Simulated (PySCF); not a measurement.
# NQR parameters of `C#[N]->[Os+2]1234(<-[C-]#[O+])(<-[C-]#[O+])<-[cH]5[cH]->1[cH]->2[cH-]->3[cH]->45`, [C$_{8}$H$_{6}$NO$_{2}$Os]+

Bonds: Os1-C2, Os1-C3, Os1-C4, Os1-C5, Os1-C6, Os1-C12, Os1-C14, Os1-N16, C2-C3, C2-C6, C3-C4, C4-C5, C5-C6, C12-O13, C14-O15, N16-C17. C2 carries H7; C3 carries H8; C4 carries H9; C5 carries H10; C6 carries H11; C17 carries H18.

Total charge +1.

Calculated values (PySCF integrals, density fitting): field gradients with picture change, PBE0/pcSseg-1 (x2c-TZVPall-2c with s functions decontracted on Os), two-component X2C with spin–orbit coupling (screened-nuclear two-electron part), isolated molecule, Gaussian nuclear model, PBE0-D3(BJ)/def2-SVP geometry.

Quadrupole moments (barn): 17O -0.02558, 14N 0.02044.

Question: Give Vzz, the asymmetry η and eQq/h.

Answer: 
| nucleus | atoms | Vzz (au) | η | eQq/h (MHz) |
| --- | --- | --- | --- | --- |
| 17O | O13/O15 | -0.217 | 0.64 | 1.31 |
| 14N | N16 | -0.443 | 0.04 | -2.13 |

Question: What do the heavy atoms' gradients become without picture change?

Answer: 
```tsv
atoms	with picture change	without
Os1	2.911	2.644
```

Vzz in au. Without picture change the untransformed operator acts on decoupled orbitals, whose amplitude near the nucleus is too large, though p and d parts of opposite sign can make the total fall.

Timing: the PySCF run behind this (18 atoms in its input) took 33 min on one thread of Arm Neoverse N1, with a peak memory of 2.8 GiB. The host was shared with other jobs.
